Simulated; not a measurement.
Sum of <r^2> over all electrons (bohr^2) across the periodic table, ions of charge +1 in their NIST ground configurations, period by period with the f blocks last; some elements are not shown. All-electron calculation, Dirac Kohn-Sham, BLYP, spin-unpolarised, spherical densities, finite nucleus; open shells fill j = l - 1/2 first; Fermi nuclear charge, rms radius of each element as measured or else 0.836 A^(1/3) + 0.57 fm. Program: a radial shooting solver on a logarithmic mesh with Libxc functionals.

Li 0.920  Be 6.65  B 7.82  C 8.16  N 8.00  O 7.68  F 7.31  Ne 6.95
Mg 13.8  Al 16.8  Si 19.9  P 20.9  S 21.0  Cl 20.7  Ar 20.2
K 19.6  Ca 30.1  Sc 29.9  Ti 29.2  V 23.7  Cr 23.1  Mn 26.5  Fe 25.6  Co 21.1  Ni 20.5  Cu 20.0  Zn 22.6  Ga 24.5  Ge 28.1  As 30.0  Se 31.0  Br 31.5  Kr 31.6
Rb 31.5  Sr 43.6  Zr 45.3  Nb 40.2  Mo 39.6  Tc 43.1  Ru 38.0  Rh 37.1  Pd 36.3  Ag 35.4  Cd 38.5  In 40.8  Sn 45.0  Sb 47.5  Te 49.3  I 50.4  Xe 50.9
Cs 51.1  Ba 65.5  Lu 56.5  Hf 57.1  Ta 54.0  W 53.8  Re 53.6  Os 53.1  Ir 52.6  Pt 49.3  Au 48.7  Hg 50.7  Tl 52.3  Pb 56.2  Bi 58.6  Po 61.6  At 63.5  Rn 64.8
Fr 65.7  Ra 79.4  Lr 70.3  Rf 71.5  Db 72.0  Sg 72.0  Bh 71.8  Hs 71.7
La 60.7  Ce 59.6  Pr 62.2  Nd 61.0  Pm 59.8  Sm 58.6  Eu 57.5  Gd 59.2  Tb 55.4  Dy 54.4  Ho 53.5  Er 52.6  Tm 51.7  Yb 50.9
Ac 88.0  Th 89.3  Pa 85.6  U 84.2  Np 78.8  Pu 74.3  Am 73.1  Cm 78.7  Bk 70.7  Cf 69.6  Es 68.5  Fm 67.4  Md 66.4  No 65.3

Cost: 104 timed runs behind this needed 0.05 to 5.2 s of wall time each (median 0.18 s), on one thread (processor not recorded).
